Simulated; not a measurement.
Species: Ce4+. Configuration: [Kr] 4d10 5s2 5p4 4f2 (not the ground configuration).

Calculated with a radial shooting solver on a logarithmic mesh with Libxc functionals: Dirac Kohn-Sham, RPBE, spin-unpolarised, spherical densities, point nucleus; open shells fill j = l - 1/2 first.

Energy parts (eV):
part                      energy
total                 -241141.02
kinetic                258740.06
electron-nucleus      -585613.29
Hartree                 91435.32
exchange-correlation    -5703.11

Orbitals (lengths in bohr, moments of r in powers of bohr; <r^-3> diverges for s and p1/2; r(max) is where P^2 peaks):
orbital  occ.  eigenvalue (eV)  <r^-3>   r(max)   <1/r>      <r>  small-component weight
1s1/2       2        -40272.16       -  0.01573   63.36  0.02457                4.61e-02
2s1/2       2        -6473.117       -  0.08920   14.94   0.1047                1.00e-02
2p1/2       2        -6112.683       -  0.06798   14.92  0.08794                1.00e-02
2p3/2       4        -5666.041    7087  0.07323   13.51  0.09414                9.44e-03
3s1/2       2        -1418.408       -   0.2548   5.392   0.2782                3.07e-03
3p1/2       2        -1265.943       -   0.2415   5.304   0.2680                3.01e-03
3p3/2       4        -1178.115    1431   0.2529   4.953   0.2801                2.84e-03
3d3/2       4        -912.0256   234.7   0.2033   4.819   0.2512                2.72e-03
3d5/2       6        -893.1562   213.5   0.2065   4.730   0.2550                2.67e-03
4s1/2       2        -312.6443       -   0.5939   2.227   0.6386                9.40e-04
4p1/2       2        -256.1181       -   0.6035   2.122   0.6579                8.73e-04
4p3/2       4        -237.4222   305.6   0.6280   2.007   0.6854                8.18e-04
4d3/2       4        -144.7986   41.36   0.6498   1.786   0.7429                6.72e-04
4d5/2       6        -141.5428   37.25   0.6578   1.758   0.7527                6.58e-04
4f5/2       2         -38.5571   4.231   0.7175   1.213    1.075                3.39e-04
4f7/2       0         -38.2322   4.120   0.7224   1.203    1.084                3.34e-04
5s1/2       2         -74.5634       -    1.374  0.8855    1.499                2.15e-04
5p1/2       2         -58.7516       -    1.493  0.7954    1.651                1.78e-04
5p3/2       2         -55.8046   48.24    1.553  0.7594    1.717                1.66e-04
5d3/2       0         -33.7784   4.651    1.930  0.5810    2.210                1.03e-04
5d5/2       0         -33.4149   4.211    1.952  0.5743    2.234                1.01e-04
6s1/2       0         -28.7743       -    3.054  0.4099    3.169                6.24e-05
6p1/2       0         -23.9842       -    3.373  0.3705    3.514                5.35e-05
6p3/2       0         -23.2389   12.41    3.469  0.3602    3.609                5.16e-05

The highest occupied level is 4f5/2 at -38.557 eV. The density falls to 0.001 e/bohr^3 at r = 3.32 bohr. Summed over all electrons, <r^2> = 32.81 bohr^2, which gives a Langevin (diamagnetic) susceptibility term of -26 x 10^-6 cm^3/mol.

The run behind this needed 0.16 s (wall time) on one thread (processor not recorded).
